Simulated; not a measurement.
Hf3+, configuration [Kr] 4d10 4f14 5p6 5d1 6s2 (not the ground configuration). Method: scalar-relativistic Kohn-Sham, r2SCAN, spin-polarised, spherical densities, finite nucleus; open shells are filled with parallel spins first (spin-orbit coupling, left out, can overturn this in heavy ions); meta-GGA in the generalised Kohn-Sham scheme; Fermi nuclear charge, rms radius 5.347 fm; computed with a radial shooting solver on a logarithmic mesh with Libxc functionals.

Normalised radial functions P(r) = r R(r), r in bohr:

r,5p up
0.001703,0.0038
0.002644,0.0079
0.004138,0.0166
0.006477,0.0342
0.01014,0.0676
0.01574,0.1230
0.02464,0.1990
0.03856,0.2520
0.06036,0.1754
0.09371,-0.1037
0.1467,-0.3576
0.2296,-0.0514
0.3593,0.5142
0.5579,0.1400
0.8733,-0.8283
1.367,-0.9438
2.139,-0.3609
3.322,-0.0473
5.199,-0.0013
8.138,0.0000

5p up: eigenvalue -75.536 eV, 3 radial nodes at r = 0.0818, 0.238, 0.595 bohr, <r> = 1.28 bohr, 90 % of the charge inside 1.85 bohr.

Run time: the run behind this took 0.19 s (wall time) on one thread (processor not recorded).
